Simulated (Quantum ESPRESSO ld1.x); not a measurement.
Species: the lawrencium ion Lr+. Configuration: [Rn] 5f13.5 7s2 7p0.5 (fractional occupations, a model configuration). Method: scalar-relativistic Kohn-Sham, PBE, spin-unpolarised, spherical densities, point nucleus; computed with ld1.x of Quantum ESPRESSO 7.5.

X-ray form factor f0, the Fourier transform of the density (f0(0) = 102):

sin(theta)/lambda (1/angstrom),f0 (electrons)
0.05,100.654
0.1,97.273
0.15,92.944
0.2,88.277
0.25,83.516
0.3,78.809
0.4,70.043
0.5,62.589
0.6,56.462
0.8,47.180
1,40.470
1.25,34.185
1.5,29.178
2,21.379

Cost: the calculation behind this took 0.81 s on one thread (processor not recorded).
